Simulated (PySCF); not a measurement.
Predicted microwave data (PBE0/pcSseg-1 in PySCF (dipole) on a GFN2-xTB geometry, gas phase) for one isomer of C6H16NP:

| Property | Result |
| --- | --- |
| Rotational constants | A = 2529, B = 962.5, C = 856.2 MHz |
| Dipole components | \|μa\| = 0.53 D, \|μb\| = 0.36 D, \|μc\| = 1.08 D |
| Inertial defect | -134.69 u·Å² |
| κ | -0.87 |

Question: Which candidate fits, each taken in the one conformer that was computed?
A. `[CH3:1][N:2]=[P:3]([CH3:4])([CH3:5])[CH:6]([CH3:7])[CH3:8]` with N2–P3–C6–C7 -62°
B. `[CH3:1][CH2:2][P:3]([CH3:4])[CH2:5][N:6]([CH3:7])[CH3:8]` with C1–C2–P3–C4 -78°, C2–P3–C5–N6 -63°, P3–C5–N6–C7 168°

Answer: B. It is CCP(C)CN(C)C, an asymmetric top, point group C1. The candidates at the same level (rigid rotor, commonest isotopes):

| SMILES | A (MHz) | B (MHz) | C (MHz) | μa (D) | μb (D) | μc (D) | Δ (u·Å²) | point group | rotor |
| --- | --- | --- | --- | --- | --- | --- | --- | --- | --- |
| CN=P(C)(C)C(C)C | 1894 | 1299 | 1231 | 0.43 | 2.81 | 0.29 | -245.61 | near Cs | asymmetric top |
| CCP(C)CN(C)C | 2529 | 962.5 | 856.2 | 0.53 | 0.36 | 1.08 | -134.69 | C1 | asymmetric top |

`CN=P(C)(C)C(C)C` has C 44 % too high. No structure here is proved a minimum.

Time and hardware: of two timed runs behind this (PBE0/pcSseg-1 NMR shielding; inputs of 24 atoms), the shorter took 44 s of wall time and the longer 2.1 min, on one thread of Arm Neoverse V1 (where recorded). Some hosts were shared with other jobs.
